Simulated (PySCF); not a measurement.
C2H4N2Si2.
Atom-mapped SMILES: `[N:1]#[C:2][SiH2:3][SiH2:4][C:5]#[N:6]` (hydrogens: H7, H8 on Si3; H9, H10 on Si4)

Computed by this run: PBE0-D3(BJ)/def2-SVP geometry optimisation, gas phase in PySCF 2.14.0; density fitting, grid level 1; the optimiser is geomeTRIC in internal coordinates, started from a GFN2-xTB structure with every atom displaced at random (about 0.01 Å).

Step 0: E = -20851.6398 eV
```
atom  x, y, z in Å  |  force x, y, z in eV/Å
N1     -2.7168    1.8473    0.1682   -3.464   5.297   0.982
C2     -2.1167    0.9231   -0.0061    3.553  -5.230  -0.931
Si3    -1.0780   -0.5990   -0.2493    0.114   0.713   0.286
Si4     0.9833   -0.2343    0.8678   -0.200   0.081  -0.380
C5      2.2122    0.2448   -0.4243   -1.434  -0.524   1.506
N6      2.9646    0.5432   -1.2298    1.559   0.618  -1.698
H7     -1.8569   -1.6790    0.3361   -0.251  -0.595   0.301
H8     -0.9476   -0.7627   -1.6965    0.206  -0.130  -0.473
H9      1.5093   -1.4426    1.5000    0.098  -0.530   0.196
H10     0.9583    0.8540    1.8543   -0.180   0.301   0.210
```

Step 1: E = -20851.8462 eV
```
atom  x, y, z in Å  |  force x, y, z in eV/Å
N1     -2.6566    1.9312    0.1946    0.420  -0.692  -0.168
C2     -2.0666    0.9452   -0.0068   -0.492   0.735   0.151
Si3    -1.0846   -0.6053   -0.2422    0.159  -0.111  -0.027
Si4     0.9748   -0.2388    0.8535   -0.153  -0.006   0.095
C5      2.2001    0.2835   -0.4335    0.123   0.025  -0.114
N6      2.9477    0.5885   -1.2677   -0.094  -0.015   0.100
H7     -1.8378   -1.7304    0.3866    0.012   0.070  -0.022
H8     -0.8814   -0.8386   -1.7007   -0.044   0.020   0.050
H9      1.4681   -1.4989    1.4796    0.037   0.042  -0.023
H10     0.8479    0.8583    1.8570    0.033  -0.068  -0.043
```

**Question.** Estimate the geometry and energy of step 2. (The exact step hangs on the optimiser's Hessian estimate; all steps are aligned on step 1, rigid shifts and turns removed.)

**Answer.** E = -20851.8518 eV, largest force 0.201 eV/Å
```
atom  x, y, z in Å  |  force x, y, z in eV/Å
N1     -2.6576    1.9305    0.1752    0.093  -0.156  -0.053
C2     -2.0688    0.9475   -0.0136   -0.111   0.161   0.047
Si3    -1.0814   -0.6053   -0.2382    0.061  -0.010  -0.011
Si4     0.9743   -0.2451    0.8581   -0.058  -0.011   0.017
C5      2.1963    0.2853   -0.4308    0.023  -0.002  -0.021
N6      2.9391    0.5980   -1.2651   -0.012   0.012   0.013
H7     -1.8417   -1.7206    0.3908   -0.011   0.010   0.008
H8     -0.8897   -0.8385   -1.6950   -0.007  -0.001  -0.003
H9      1.4826   -1.5017    1.4749    0.019   0.002  -0.010
H10     0.8587    0.8446    1.8641    0.005  -0.006   0.014
```

The energy changes by -0.0056 eV. The first-order estimate −F·Δx gives -0.0089 eV and the mean of the old and new forces, exact on a quadratic surface, -0.0057 eV. The step makes an angle of 80° with the force vector and moves no atom by more than 0.019 Å.

What follows is the cost of the whole optimisation. The run took 91 s of wall time on Arm Neoverse V1, one thread, shared host with 32 logical CPUs at a one-minute load of 30, and the process peaked at 0.44 GiB of memory.
